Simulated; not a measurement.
Results of a calculation; reference values are marked as such.
All-electron atom: Hs VII in [Rn] 5f14 6d2.

Code: a radial shooting solver on a logarithmic mesh with Libxc functionals. Model: non-relativistic Kohn-Sham, PBEsol, spin-polarised, spherical densities, point nucleus; open shells are filled with parallel spins first (spin-orbit coupling, left out, can overturn this in heavy ions); relativity is left out, which matters for an element this heavy.

Energy parts (hartree):
total: -37545.3104
kinetic: 37538.5314
electron-nucleus: -88781.2494
Hartree: 14255.1385
exchange-correlation: -557.7309

Orbitals (lengths in bohr, moments of r in powers of bohr; r(max) is where P^2 peaks; r(90%) holds 90 % of the orbital's charge):
orbital  occ.  eigenvalue (hartree)       <r^4>    r(max)  r(90%)   <1/r>
1s up       1             -5151.979   1.717e-07  0.009293  0.0248   107.4
1s down     1             -5151.979   1.717e-07  0.009293  0.0248   107.4
2s up       1             -925.4217  0.00002618   0.05006  0.0890   25.65
2s down     1             -925.4180  0.00002618   0.05006  0.0890   25.65
2p up       3             -900.2704  0.00001607   0.03866  0.0789   25.70
2p down     3             -900.2674  0.00001607   0.03866  0.0789   25.70
3s up       1             -247.9523   0.0008009    0.1340   0.208   10.24
3s down     1             -247.9508   0.0008009    0.1340   0.208   10.24
3p up       3             -235.1863   0.0006834    0.1251   0.201   10.22
3p down     3             -235.1849   0.0006834    0.1251   0.201   10.22
3d up       5             -211.2999   0.0004216   0.09683   0.179   10.19
3d down     5             -211.2976   0.0004216   0.09683   0.179   10.19
4s up       1             -70.13763     0.01379    0.2863   0.421   4.790
4s down     1             -70.13537     0.01379    0.2863   0.421   4.790
4p up       3             -63.90815     0.01371    0.2818   0.421   4.724
4p down     3             -63.90573     0.01371    0.2818   0.421   4.724
4d up       5             -52.19856     0.01312    0.2676   0.419   4.597
4d down     5             -52.19566     0.01312    0.2676   0.419   4.597
4f up       7             -35.71661     0.01087    0.2203   0.401   4.413
4f down     7             -35.71388     0.01087    0.2203   0.401   4.413
5s up       1             -18.38232      0.2043    0.5645   0.823   2.339
5s down     1             -18.37723      0.2042    0.5645   0.823   2.339
5p up       3             -15.71317      0.2326    0.5744   0.852   2.255
5p down     3             -15.70805      0.2324    0.5744   0.852   2.255
5d up       5             -10.88971      0.3183    0.5963   0.924   2.073
5d down     5             -10.88395      0.3174    0.5963   0.924   2.073
6s up       1              -4.90492       4.044     1.158    1.74   1.046
6s down     1              -4.85696       3.988     1.155    1.73   1.052
5f up       7              -4.84082      0.7514    0.6484    1.15   1.705
5f down     7              -4.82991      0.7386    0.6483    1.14   1.709
6p up       3              -4.04612       5.575     1.234    1.89  0.9621
6p down     3              -3.99165       5.509     1.230    1.88  0.9676
6d up       2              -2.67460       12.33     1.452    2.31  0.7847
6d down     0              -2.61082       12.41     1.445    2.32  0.7868

The highest occupied level is 6d up at -72.780 eV. The density falls to 0.001 e/bohr^3 at r = 3.03 bohr. The spin density at the nucleus is -2.740 e/bohr^3 (1s -0.031, 2s -0.071, 3s -0.106, 4s -0.015, 5s 0.204, 6s -2.720). Summed over all electrons, <r^2> = 41.54 bohr^2, which gives a Langevin (diamagnetic) susceptibility term of -32.9 x 10^-6 cm^3/mol. Virial ratio -V/T = 2.00018. Spin moment in Bohr magnetons: 2.

Run time: the run behind this took 0.2 s of wall time on one thread (processor not recorded).
